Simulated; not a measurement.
**Redistribution: CHBr2Cl + C2H2FI → CHBr2I + C2H2ClF**

Species: CHBr2Cl (chlorodibromomethane) `ClC(Br)Br`, singlet; C2H2FI `C=C(F)I`, singlet; CHBr2I (dibromoiodomethane) `BrC(Br)I`, singlet; C2H2ClF (fluorochloroethylene) `C=C(F)Cl`, singlet. The partners trade Cl for I; both sit on C, so the bond types are kept.

Shapes, held fixed at every level: PBE0-D4/def2-TZVP. Programs: an electronic-structure code. The zero-point and thermal change to 298 K, harmonic and unscaled (PBE0-D4/def2-TZVP), is +0.2 kJ/mol.

| level | kind | ΔH(298 K) (kJ/mol) | less CCSD(T)/def2-TZVPP | core time (sum over the molecules) |
| --- | --- | --- | --- | --- |
| r2SCAN-D4/def2-TZVPP | meta-GGA | -8.4 | +0.8 | 48 s |
| B3LYP-D4/def2-TZVPP | global hybrid | -8.7 | +0.5 | 45 s |
| PBE0-D4/def2-TZVPP | global hybrid | -9.8 | -0.6 | 31 s |
| r2SCAN0-D4/def2-TZVPP | global hybrid | -9.7 | -0.5 | 56 s |
| MP2/def2-SVP | perturbation theory | -16.1 | -6.9 | – |
| CCSD(T)/def2-SVP | coupled cluster or CI | -13.0 | -3.8 | 36 s |
| CCSD/def2-TZVPP | coupled cluster or CI | -9.1 | +0.1 | – |
| CCSD(T)/def2-TZVPP | coupled cluster or CI | -9.2 | 0.0 | 6.3 min |

The highest level, CCSD(T)/def2-TZVPP, gives ΔH(298 K) = -9.2 kJ/mol; the levels span -16.1 to -8.4. The column of differences is taken from that level and isn't an error. No measured value is set beside it here. For atoms past krypton def2 sets carry core potentials with scalar relativity. Relativity is left out for Br unless named. Correlated rows may include outer-core shells of Br, I, which these sets cover unevenly. Core time is wall time times threads, on shared x86 and Arm servers, and rough.

Run times: 28 timed runs behind this (inputs of 5 to 6 atoms) took 2.1 to 73 s of wall time each (median 4.1 s), on 2 to 4 threads of Arm Neoverse V1 or Arm Neoverse V2 (where recorded). For example: PBE0-D4/def2-TZVPP single point (4 runs), 2.1 to 3.2 s each; PBE0-D4/def2-TZVP vibrational analysis (4 runs), 47 to 73 s each. The times give a sense of scale, and aren't a controlled comparison. Some hosts were shared, so the times are rough. The program was a development build.
